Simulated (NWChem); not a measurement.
System: BNH₄Cl₂; SMILES of its parts ClBCl.N

Input file for NWChem:

```
start job
memory heap 200 mb stack 900 mb global 1100 mb
geometry units angstroms noautosym nocenter noautoz
  B     -0.202868     0.542951     0.000000
  H     -0.377540     1.741773     0.000000
  Cl     0.584115    -0.071008     1.544786
  Cl     0.584115    -0.071008    -1.544786
  N     -1.666079    -0.151101     0.000000
  H     -1.557341    -1.169156     0.000000
  H     -2.193378     0.115667     0.834408
  H     -2.193378     0.115667    -0.834408
end
basis spherical
  * library def2-svpd
end
dft
  xc pbe0
  iterations 150
end
property
  response 1 0.0428
end
task dft property
```

The geometry was optimised at PBE0/def2-SVP.

Field at 1065 nm.

Q: Predict the main results of this run. (PBE0/def2-SVPD.) Quantities: isotropic polarisability (bohr³); anisotropy (bohr³).

A: 
```yaml
isotropic polarisability (bohr³): 56.4
anisotropy (bohr³): 12.3
```
